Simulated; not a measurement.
The numbers below are computed, except where a source is named.
All-electron atom: the nobelium ion No2+ in [Rn] 5f11 6d1 7s2 (not the ground configuration). Level of theory: scalar-relativistic Kohn-Sham, PBEsol, spin-unpolarised, spherical densities, point nucleus (a radial shooting solver on a logarithmic mesh with Libxc functionals).

Normalised radial functions P(r) = r R(r), r in bohr:

```
   r/bohr * 5f (the largest magnitude, 1.11, reaches the edge; | marks zero)
 0.002735                             *
 0.003736                             *
 0.005063                             *
 0.006917                             *
  0.00945                             *
  0.01291                             *
  0.01764                             *
  0.02409                             *
  0.03292                             *
  0.04461                             |*
  0.06095                             | *
  0.08326                             |    *
   0.1137                             |        *
   0.1554                             |            *
   0.2123                             |             *
     0.29                             |       *
   0.3931                        *    |
    0.537         *                   |
   0.7336  *                          |
    1.002     *                       |
    1.369              *              |
    1.871                     *       |
    2.555                          *  |
    3.463                            *|
    4.731                             *
    6.464                             *
    8.831                             *
```

5f: eigenvalue -39.835 eV, 1 radial node at r = 0.356 bohr, <r> = 0.957 bohr, 90 % of the charge inside 1.49 bohr.

The run behind this took 0.18 s on one thread (processor not recorded).
